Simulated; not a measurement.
Reactions of BH9Si2Sn, SMILES `[BH2][SnH2][SiH2][SiH3]`.

Computed with an electronic-structure code on PBE0-D4/def2-TZVP structures; ΔE is electronic, products minus reactants. CCSD(T)/CBS is the MP2 limit (def2-TZVPP, def2-QZVPP) plus CCSD(T) − MP2 in def2-TZVPP, frozen cores. This one scheme is used for every species. DFT in def2-TZVPP. B3LYP here is the variant with VWN-RPA as its local correlation; programs differ in this. Elements past krypton have def2 core potentials. For Br, Ga, Sn outer-core shells are correlated without core-valence functions, which leaves a few kJ/mol of doubt a bond. Scalar relativity is left out up to krypton. One conformer a species, not always the lowest. Close contacts that the SMILES don't draw, and that count in the energies: Cl···B 2.10 Å in `[BH2][SnH2][CH2]Cl`.

```tsv
reaction	ωB97X-V (kcal/mol)	PBE0-D4 (kcal/mol)	B3LYP-D4 (kcal/mol)	B2PLYP (kcal/mol)	CCSD(T)/CBS(def2) (kcal/mol)
`[BH2][SnH2][SiH2][SiH3]` + `BNCC=C` → `BN(B)CC=C` + `[SiH3][SiH2][SnH3]`	-26.2	-24.9	-26.2	-25.7	-24.9
`[BH2][SnH2][SiH2][SiH3]` + `FC[SiH](F)Cl` → `[BH2][SnH2][CH2]F` + `F[SiH](Cl)[SiH2][SiH3]`	13.9	14.7	14.1	14.5	14.9
`[BH2][SnH2][SiH2][SiH3]` + `BO` → `BOB` + `[SiH3][SiH2][SnH3]`	-28.7	-26.6	-28.8	-29.3	-27.0
`[BH2][SnH2][SiH2][SiH3]` + `NBCF` → `NB[SiH2][SiH3]` + `[BH2][SnH2][CH2]F`	22.0	23.4	22.7	22.4	22.8
`[BH2][SnH2][SiH2][SiH3]` + `C[SiH](N)Cl` → `BN[SiH](C)Cl` + `[SiH3][SiH2][SnH3]`	-34.8	-34.1	-35.3	-35.1	-33.3
`[BH2][SnH2][SiH2][SiH3]` + `[OH][Ga]([OH])[Br]` → `[OH][Ga]([Br])[O][SiH3]` + `[BH2][SnH2][SiH3]`	-21.0	-16.9	-21.3	-22.6	-20.9
`[BH2][SnH2][SiH2][SiH3]` + `ClCCl` → `[SiH3][SiH2]Cl` + `[BH2][SnH2][CH2]Cl`	-25.4	-25.4	-24.3	-25.3	-26.6
`[BH2][SnH2][SiH2][SiH3]` + `BF` → `[BH2][SnH2][BH]F` + disilane	11.9	13.1	12.6	11.9	13.1
`[BH2][SnH2][SiH2][SiH3]` + `COB(O)O` → `[BH2][SnH2][SiH3]` + `COB(O)O[SiH3]`	-15.6	-11.6	-15.9	-17.1	-15.6
`[BH2][SnH2][SiH2][SiH3]` + `FC[SiH2]F` → `F[SiH2]C(F)[SiH3]` + `[BH2][SnH2][SiH3]`	5.1	7.6	5.3	5.0	5.6
```

Largest T1 diagnostic: 0.015, for `[BH2][SnH2][BH]F`.

Wall-clock times of runs on species here (4 to 15 atoms): PBE0-D4/def2-TZVPP single point (26 runs), 0.3 to 8.5 s each on 2 to 4 threads, plus one NVIDIA H100 GPU for one of the runs; PBE0-D4/def2-TZVP vibrational analysis (19 runs), 2.1 s to 3.9 min each on 2 to 4 threads, plus one NVIDIA H100 GPU for 2 of the runs. They ran on various AMD EPYC, Arm Neoverse and Intel Xeon processors (where recorded). Some hosts and some GPUs were shared, so the times are rough. The program was a development build.
